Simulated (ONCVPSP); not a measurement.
**How hard is this phosphorus (P) ONCV potential?**

phosphorus, optimised norm-conserving Vanderbilt (ONCV), made with ONCVPSP 4.0.1 (PBE, scalar-relativistic). Core [Ne], reference 3s2 3p3. Waves: 3s: rc 1.45 bohr, ncon 5, nbas 8, qcut 5.5 1/bohr, 1 projector; 3p: rc 1.35 bohr, ncon 3, nbas 7, qcut 5.6 1/bohr, 2 projectors, debl 0.5 Ha; d scattering state at 0.02 Ha: rc 1.25 bohr, ncon 4, nbas 9, qcut 8.1 1/bohr, 2 projectors, debl 1.8 Ha. Local part: polynomial inside 0.85 bohr (lpopt 5, dvloc0 0 Ha). Core correction: Teter function, fcfact 2.75, rcfact 1.2.

**Question.** For each optimised wave give the share of its norm inside rc, the residual kinetic energy above qcut (Ha) and the cutoffs (Ha) for errors of 10, 1, 0.1 and 0.01 mHa per electron.

**Answer.**

| wave | norm inside rc | residual KE | 10 mHa | 1 mHa | 0.1 mHa | 0.01 mHa |
| --- | --- | --- | --- | --- | --- | --- |
| 3s | 0.290 | 7.5e-04 | 6.7 | 11.1 | 68.1 | 81.5 |
| 3p | 0.134 | 9.4e-05 | 3.0 | 4.4 | 12.6 | 97.6 |
| p projector 2 | 0.060 | 5.0e-04 | 2.9 | 4.8 | 44.2 | 116.2 |
| d projector 1 | 0.000 | 1.9e-04 | 0.0 | 0.4 | 202.6 | not reached |
| d projector 2 | 0.187 | 8.2e-04 | 23.3 | 32.1 | 55.2 | 125.3 |

The occupied waves need 11 Ha and 68 Ha for 1 and 0.1 mHa. Rows with under 1 % of the norm inside rc give no meaningful cutoff. The cutoffs count occupied waves only; projector 2 of the d channel, the hardest unoccupied one, needs 32 Ha at the loose tolerance. Note: ghosts flagged at negative energy: s at -14.2 eV; GHOST(+) flags only above 600 eV. A true bound ghost makes a file unfit for plane-wave use. 4 of 4 tests not solved or not reliable.

Timing: the ONCVPSP run behind this needed 2.8 s (wall time) on one thread (processor not recorded).
